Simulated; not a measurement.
Reactions of C3H6SSi, SMILES `S[SiH2]C1=CC1`.

Calculated with an electronic-structure code (gas phase, PBE0-D4/def2-TZVP geometries, no zero-point term in ΔE). CCSD(T)/CBS is the MP2 limit (def2-TZVPP, def2-QZVPP) plus CCSD(T) − MP2 in def2-TZVPP, frozen cores. This one scheme is used for every species. DFT in def2-TZVPP. Each species was taken in one conformer, which may not be the lowest.

```tsv
reaction	r2SCAN-D4 (kJ/mol)	CCSD/CBS(def2) (kJ/mol)	CCSD(T)/CBS(def2) (kJ/mol)
`S[SiH2]C1=CC1` + `OCS` → `SCO[SiH2]S` + `C1=CC1`	-78	-79	-79
`S[SiH2]C1=CC1` + CH₃SH → `CS[SiH2]S` + `C1=CC1`	-39	-36	-38
`S[SiH2]C1=CC1` + silanol → `[SiH3]OC1=CC1` + `[SiH3]S`	90	100	100
`S[SiH2]C1=CC1` + SiH₄ → `[SiH3][SiH2]S` + `C1=CC1`	28	29	30
`S[SiH2]C1=CC1` + `O[SiH](F)F` → `F[SiH](F)O[SiH2]S` + `C1=CC1`	-80	-87	-83
`S[SiH2]C1=CC1` + `[OH][AlH2]` → `[AlH2][O][SiH2]S` + `C1=CC1`	-90	-96	-93
`S[SiH2]C1=CC1` + `C=CCl` → `C=C(Cl)[SiH2]S` + `C1=CC1`	25	23	22
```

Largest T1 diagnostic: 0.012, for `[OH][AlH2]`.

Wall times of runs on species here: PBE0-D4/def2-TZVP vibrational analysis (13 runs), 7.5 s to 3.1 min each. They ran on 2 to 4 threads of various AMD EPYC, Arm Neoverse and Intel Xeon processors (where recorded). Some shared hosts; development build.
